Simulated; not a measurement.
Relative stability

The two ends of one reaction step of CH₅ClInN, closed shell (PBE0-D4/def2-TZVP).

A:

| atom | x (Å) | y (Å) | z (Å) |
| --- | --- | --- | --- |
| In1 | -0.9626 | 0.1984 | 0.4748 |
| N2 | 1.4244 | -0.0459 | 0.4939 |
| C3 | -1.4883 | -0.2352 | -1.4280 |
| H4 | 1.7884 | 0.0890 | -0.4429 |
| Cl5 | -0.7392 | 1.7177 | 2.2556 |
| H6 | 1.7822 | 0.6903 | 1.0937 |
| H7 | 1.7688 | -0.9330 | 0.8420 |
| H8 | -2.5711 | -0.3130 | -1.5535 |
| H9 | -1.0027 | -1.1681 | -1.7358 |

B:

```json
{"atom": "In1", "x (Å)": "-0.0914", "y (Å)": "0.2691", "z (Å)": "0.4296"}
{"atom": "N2", "x (Å)": "1.8391", "y (Å)": "0.4584", "z (Å)": "0.9308"}
{"atom": "C3", "x (Å)": "-1.0941", "y (Å)": "-0.5589", "z (Å)": "-1.2521"}
{"atom": "H4", "x (Å)": "-0.3828", "y (Å)": "-0.9391", "z (Å)": "-1.9841"}
{"atom": "Cl5", "x (Å)": "-1.3933", "y (Å)": "1.3983", "z (Å)": "2.0302"}
{"atom": "H6", "x (Å)": "2.0491", "y (Å)": "0.7213", "z (Å)": "1.8819"}
{"atom": "H7", "x (Å)": "2.5260", "y (Å)": "-0.1937", "z (Å)": "0.5855"}
{"atom": "H8", "x (Å)": "-1.7128", "y (Å)": "0.2147", "z (Å)": "-1.7066"}
{"atom": "H9", "x (Å)": "-1.7399", "y (Å)": "-1.3701", "z (Å)": "-0.9153"}
```

Basis: def2-TZVPP; cores frozen in the correlated methods. Filled d shells of the heavier atoms are correlated. Core potentials replace the inner electrons of the atoms past krypton. The def2 sets are not built for correlating such inner shells, so the correlated values are less sure here. B3LYP uses VWN-RPA correlation.

(1) Which structure is lower at CCSD(T), and by how much? (Judge from chemistry; the value comes from the calculation.)

T1 diagnostic: at most 0.016. The restricted Hartree–Fock reference is unstable towards an unrestricted one at one or more of these structures.

## Answers

(1) Computed: B, by 1.711 eV (electronic energy, against the other). By their contacts, A is CH₅ClInN ([CH2][In]([NH3])[Cl]) and B is CH₅ClInN ([CH3][In]([NH2])[Cl]).

All methods give the same order:

```json
{"method": "SPW92", "E(B) − E(A) (eV)": "-1.640"}
{"method": "PBE-D4", "E(B) − E(A) (eV)": "-1.593"}
{"method": "BLYP-D4", "E(B) − E(A) (eV)": "-1.520"}
{"method": "r2SCAN-D4", "E(B) − E(A) (eV)": "-1.692"}
{"method": "B97M-V", "E(B) − E(A) (eV)": "-1.647"}
{"method": "PBE0-D4", "E(B) − E(A) (eV)": "-1.780"}
{"method": "B3LYP-D4", "E(B) − E(A) (eV)": "-1.680"}
{"method": "r2SCAN0-D4", "E(B) − E(A) (eV)": "-1.822"}
{"method": "BHLYP-D4", "E(B) − E(A) (eV)": "-1.883"}
{"method": "CAM-B3LYP-D4", "E(B) − E(A) (eV)": "-1.885"}
{"method": "wB97X-V", "E(B) − E(A) (eV)": "-1.991"}
{"method": "wB97M-V", "E(B) − E(A) (eV)": "-1.880"}
{"method": "B2PLYP", "E(B) − E(A) (eV)": "-1.716"}
{"method": "PBE-QIDH", "E(B) − E(A) (eV)": "-1.874"}
{"method": "RPA on PBE", "E(B) − E(A) (eV)": "-1.642"}
{"method": "HF", "E(B) − E(A) (eV)": "-2.109"}
{"method": "MP2", "E(B) − E(A) (eV)": "-1.746"}
{"method": "CCSD", "E(B) − E(A) (eV)": "-1.813"}
{"method": "CCSD(T)", "E(B) − E(A) (eV)": "-1.711"}
```

Labels in which every atom is bracketed show which atoms are joined, not bond orders.

For scale, one of the runs: CCSD(T)/def2-TZVPP, 224 basis functions, launched by `dft run in.yaml --threads 4 --pin off --events-out ev --progress --plain --max-ram 9574MiB`. Time: 2.1 min of wall clock on 4 CPU threads of an Arm Neoverse V2; the host was shared. Peak host memory: 3.9 GiB.
